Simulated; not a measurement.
Nudged elastic band run: CH4AsFS

Input file:

```yaml
crystal:
  periodic: [false, false, false]
  atoms:
    - { symbol: F, position_ang: [-0.992698, 0.903748, 0.604755] }
    - { symbol: C, position_ang: [0.13891, 0.41699, -0.005186] }
    - { symbol: S, position_ang: [1.420799, -0.035523, 1.201482] }
    - { symbol: As, position_ang: [-0.248275, -1.196969, -1.146928] }
    - { symbol: H, position_ang: [0.526965, 1.201885, -0.673797] }
    - { symbol: H, position_ang: [1.738353, 1.228979, 1.568354] }
    - { symbol: H, position_ang: [-0.90562, -1.957039, 0.005372] }
    - { symbol: H, position_ang: [-1.586334, -0.619271, -1.609853] }
basis:
  gaussian: { orbitals: def2-SVP }
hamiltonian:
  xc: b3lyp
  dispersion: d4
neb:
  order_check: false
  images: 5
  f_tol: 0.05
  max_iterations: 60
  max_displacement: 0.5
  optimiser: lbfgs
  final_atoms:
    - { symbol: F, position_ang: [-0.98031045, 1.13668257, 1.00955076] }
    - { symbol: C, position_ang: [-0.12628171, 0.5678154, 0.08657671] }
    - { symbol: S, position_ang: [1.32067493, -0.18466528, 0.87516378] }
    - { symbol: As, position_ang: [-1.20510348, -0.7764514, -0.95525295] }
    - { symbol: H, position_ang: [0.19569434, 1.35861016, -0.60954888] }
    - { symbol: H, position_ang: [1.89345976, 0.97261935, 1.293924] }
    - { symbol: H, position_ang: [-0.98513098, -1.9033455, 0.05638636] }
    - { symbol: H, position_ang: [-0.0209024, -1.2284653, -1.81260077] }
  initial_path:
    images:
      - { positions_ang: [[-0.992698, 0.903748, 0.604755], [0.13891, 0.41699, -0.005186], [1.420799, -0.035523, 1.201482], [-0.248275, -1.196969, -1.146928], [0.526965, 1.201885, -0.673797], [1.738353, 1.228979, 1.568354], [-0.90562, -1.957039, 0.005372], [-1.586334, -0.619271, -1.609853]] }
      - { positions_ang: [[-0.96805083, 0.93406026, 0.67389265], [0.08553762, 0.41016944, 0.00510703], [1.3866799, -0.07610264, 1.15643661], [-0.4212974, -1.18368239, -1.05528595], [0.47412994, 1.1641153, -0.70321205], [1.7200539, 1.20758287, 1.53317031], [-0.74367579, -2.00910344, 0.12297748], [-1.44127733, -0.5042394, -1.78888708]] }
      - { positions_ang: [[-0.94340367, 0.96437252, 0.7430303], [0.03216523, 0.40334889, 0.01540007], [1.35256079, -0.11668228, 1.11139122], [-0.59431979, -1.17039579, -0.9636439], [0.42129489, 1.1263456, -0.73262711], [1.70175479, 1.18618675, 1.49798661], [-0.58173158, -2.06116789, 0.24058296], [-1.29622066, -0.3892078, -1.96792115]] }
      - { positions_ang: [[-0.9187565, 0.99468477, 0.81216794], [-0.02120715, 0.39652833, 0.0256931], [1.31844169, -0.15726192, 1.06634583], [-0.76734219, -1.15710918, -0.87200185], [0.36845983, 1.08857591, -0.76204216], [1.68345569, 1.16479062, 1.46280292], [-0.41978736, -2.11323233, 0.35818843], [-1.151164, -0.2741762, -2.14695523]] }
      - { positions_ang: [[-0.93927449, 1.04201737, 0.87796222], [-0.056232, 0.45362402, 0.04598764], [1.3191861, -0.16639637, 1.00261848], [-0.91326262, -1.03022325, -0.89975222], [0.31087133, 1.17858732, -0.71121107], [1.75345705, 1.10073353, 1.40650994], [-0.60823524, -2.04327006, 0.25758774], [-0.77441013, -0.59227257, -2.03550374]] }
      - { positions_ang: [[-0.95979247, 1.08934997, 0.94375649], [-0.09125685, 0.51071971, 0.06628218], [1.31993052, -0.17553083, 0.93889113], [-1.05918305, -0.90333733, -0.92750259], [0.25328283, 1.26859874, -0.66037998], [1.8234584, 1.03667644, 1.35021697], [-0.79668311, -1.97330778, 0.15698705], [-0.39765627, -0.91036893, -1.92405225]] }
      - { positions_ang: [[-0.98031045, 1.13668257, 1.00955076], [-0.12628171, 0.5678154, 0.08657671], [1.32067493, -0.18466528, 0.87516378], [-1.20510348, -0.7764514, -0.95525295], [0.19569434, 1.35861016, -0.60954888], [1.89345976, 0.97261935, 1.293924], [-0.98513098, -1.9033455, 0.05638636], [-0.0209024, -1.2284653, -1.81260077]] }
```

Launched with:

```bash
$ dft run input.yaml --threads 2 --pin off --max-ram 3072MiB --backend cpu --events-out ev --progress --plain --runs-dir out
```

Output, in part (warnings, iteration lines, the closing report on the highest movable image, with atoms numbered from 0):

```
NEB end point (image 0): max|allowed force component| = 1.224e-2 eV/Å (the criterion of neb.relax_end_points is 1.000e-2)
NEB end point (image 6): max|allowed force component| = 5.781e-3 eV/Å (the criterion of neb.relax_end_points is 1.000e-2)
NEB iter   1: max|band force component| = 1.169e1 eV/Å  barrier→ = 3.5048 eV  barrier← = 3.5003 eV  Δτ_max = 0.1973 Å  (181 SCF iters)
NEB iter   2: max|band force component| = 2.799e0 eV/Å  barrier→ = 3.2503 eV  barrier← = 3.2458 eV  Δτ_max = 0.0526 Å  (160 SCF iters)
NEB iter   3: max|band force component| = 1.991e0 eV/Å  barrier→ = 3.0896 eV  barrier← = 3.0851 eV  Δτ_max = 0.1187 Å  (149 SCF iters)
NEB iter   4: max|band force component| = 1.539e0 eV/Å  barrier→ = 2.6380 eV  barrier← = 2.6336 eV  Δτ_max = 0.1264 Å  (149 SCF iters)
NEB iter   5: max|band force component| = 1.751e0 eV/Å  barrier→ = 2.2808 eV  barrier← = 2.2763 eV  Δτ_max = 0.0292 Å  (147 SCF iters)
NEB iter   6: max|band force component| = 1.560e0 eV/Å  barrier→ = 2.2343 eV  barrier← = 2.2299 eV  Δτ_max = 0.1781 Å  (149 SCF iters)
NEB iter   7: max|band force component| = 2.372e0 eV/Å  barrier→ = 2.0013 eV  barrier← = 1.9969 eV  Δτ_max = 0.0401 Å  (144 SCF iters)
NEB iter   8: max|band force component| = 9.966e-1 eV/Å  barrier→ = 1.9630 eV  barrier← = 1.9585 eV  Δτ_max = 0.0376 Å  (147 SCF iters)
NEB iter   9: max|band force component| = 6.141e-1 eV/Å  barrier→ = 1.8841 eV  barrier← = 1.8796 eV  Δτ_max = 0.0533 Å  (148 SCF iters)
NEB iter  10: max|band force component| = 9.570e-1 eV/Å  barrier→ = 1.7375 eV  barrier← = 1.7330 eV  Δτ_max = 0.0179 Å  (145 SCF iters)
NEB iter  11: max|band force component| = 6.182e-1 eV/Å  barrier→ = 1.7183 eV  barrier← = 1.7138 eV  Δτ_max = 0.0323 Å  (146 SCF iters)
NEB iter  12: max|band force component| = 6.538e-1 eV/Å  barrier→ = 1.6609 eV  barrier← = 1.6564 eV  Δτ_max = 0.0122 Å  (149 SCF iters)
NEB iter  13: max|band force component| = 2.050e0 eV/Å  barrier→ = 1.6414 eV  barrier← = 1.6370 eV  CI = image 3  Δτ_max = 0.0325 Å  (128 SCF iters)
NEB iter  14: max|band force component| = 1.776e0 eV/Å  barrier→ = 1.7405 eV  barrier← = 1.7360 eV  CI = image 3  Δτ_max = 0.2944 Å  (121 SCF iters)
NEB iter  15: max|band force component| = 2.113e0 eV/Å  barrier→ = 1.7567 eV  barrier← = 1.7523 eV  CI = image 3  Δτ_max = 0.0390 Å  (148 SCF iters)
NEB iter  16: max|band force component| = 1.479e0 eV/Å  barrier→ = 1.6931 eV  barrier← = 1.6887 eV  CI = image 3  Δτ_max = 0.0668 Å  (137 SCF iters)
NEB iter  17: max|band force component| = 1.503e0 eV/Å  barrier→ = 1.8416 eV  barrier← = 1.8371 eV  CI = image 3  Δτ_max = 0.0307 Å  (140 SCF iters)
NEB iter  18: max|band force component| = 8.351e-1 eV/Å  barrier→ = 1.8415 eV  barrier← = 1.8371 eV  CI = image 3  Δτ_max = 0.0587 Å  (137 SCF iters)
NEB iter  19: max|band force component| = 4.654e-1 eV/Å  barrier→ = 1.8754 eV  barrier← = 1.8710 eV  CI = image 3  Δτ_max = 0.0261 Å  (143 SCF iters)
NEB iter  20: max|band force component| = 4.637e-1 eV/Å  barrier→ = 1.8672 eV  barrier← = 1.8628 eV  CI = image 3  Δτ_max = 0.0106 Å  (137 SCF iters)
NEB iter  21: max|band force component| = 2.286e-1 eV/Å  barrier→ = 1.8619 eV  barrier← = 1.8575 eV  CI = image 3  Δτ_max = 0.0202 Å  (133 SCF iters)
NEB iter  22: max|band force component| = 2.889e-1 eV/Å  barrier→ = 1.8579 eV  barrier← = 1.8535 eV  CI = image 3  Δτ_max = 0.0046 Å  (137 SCF iters)
NEB iter  23: max|band force component| = 1.898e-1 eV/Å  barrier→ = 1.8574 eV  barrier← = 1.8530 eV  CI = image 3  Δτ_max = 0.0107 Å  (111 SCF iters)
NEB iter  24: max|band force component| = 1.548e-1 eV/Å  barrier→ = 1.8582 eV  barrier← = 1.8538 eV  CI = image 3  Δτ_max = 0.0098 Å  (129 SCF iters)
NEB iter  25: max|band force component| = 1.432e-1 eV/Å  barrier→ = 1.8553 eV  barrier← = 1.8509 eV  CI = image 3  Δτ_max = 0.0141 Å  (124 SCF iters)
NEB iter  26: max|band force component| = 3.499e-1 eV/Å  barrier→ = 1.8516 eV  barrier← = 1.8472 eV  CI = image 3  Δτ_max = 0.0061 Å  (137 SCF iters)
NEB iter  27: max|band force component| = 1.298e-1 eV/Å  barrier→ = 1.8517 eV  barrier← = 1.8473 eV  CI = image 3  Δτ_max = 0.0033 Å  (117 SCF iters)
NEB iter  28: max|band force component| = 1.405e-1 eV/Å  barrier→ = 1.8520 eV  barrier← = 1.8475 eV  CI = image 3  Δτ_max = 0.0022 Å  (107 SCF iters)
NEB iter  29: max|band force component| = 6.073e-2 eV/Å  barrier→ = 1.8519 eV  barrier← = 1.8475 eV  CI = image 3  Δτ_max = 0.0040 Å  (106 SCF iters)
NEB iter  30: max|band force component| = 1.629e-1 eV/Å  barrier→ = 1.8517 eV  barrier← = 1.8472 eV  CI = image 3  Δτ_max = 0.0027 Å  (115 SCF iters)
NEB iter  31: max|band force component| = 4.792e-2 eV/Å  barrier→ = 1.8515 eV  barrier← = 1.8471 eV  CI = image 3  Δτ_max = 0.0000 Å  (239 SCF iters)
Total energy: -75481.25696551 eV, -2773.8850304491 hartree
Atom 0 at    -0.836918     1.219948     0.902195 Å, force     0.029548     0.000642     0.016838 eV/Å
Atom 1 at     0.046740     0.543591     0.095822 Å, force     0.016695     0.009601    -0.006274 eV/Å
Atom 2 at     1.496849    -0.017532     1.050866 Å, force     0.036213     0.021233    -0.035928 eV/Å
Atom 3 at    -0.702782    -1.009628    -0.791055 Å, force    -0.001228    -0.006654    -0.003777 eV/Å
Atom 4 at     0.352985     1.224641    -0.713071 Å, force    -0.021359     0.011474    -0.015663 eV/Å
Atom 5 at     1.694846     1.173088     1.671851 Å, force    -0.034131    -0.010678     0.045800 eV/Å
Atom 6 at    -0.698938    -2.327095    -0.118576 Å, force    -0.034426    -0.004421     0.005305 eV/Å
Atom 7 at    -1.260684    -0.864213    -2.153834 Å, force     0.008688    -0.021198    -0.006302 eV/Å
Dipole moment:     0.086961     0.048246    -0.215352 e Å
```

It converged. Neighbouring images differ by up to 1.6 eV, so the band resolves the path poorly. The order of the point at the top wasn't checked.

Final band (atoms are numbered from 1 in the order of the input):

```
image  path coordinate (Å)  energy (kcal/mol)  height of As4 over the plane of its neighbours (Å)
    0                 0.00                0.0                                                0.91
    1                 0.44                3.4                                                0.79
    2                 0.88               19.6                                                0.48
    3                 1.32               42.7                                               -0.01
    4                 2.03                5.2                                               -0.74
    5                 2.75                0.8                                               -0.88
    6                 3.46                0.1                                               -0.89
```

The run took 3.5 min on 2 threads of Intel(R) Xeon(R) Gold 6455B (Sapphire Rapids), with other jobs on the host, peak memory 0.24 GiB.
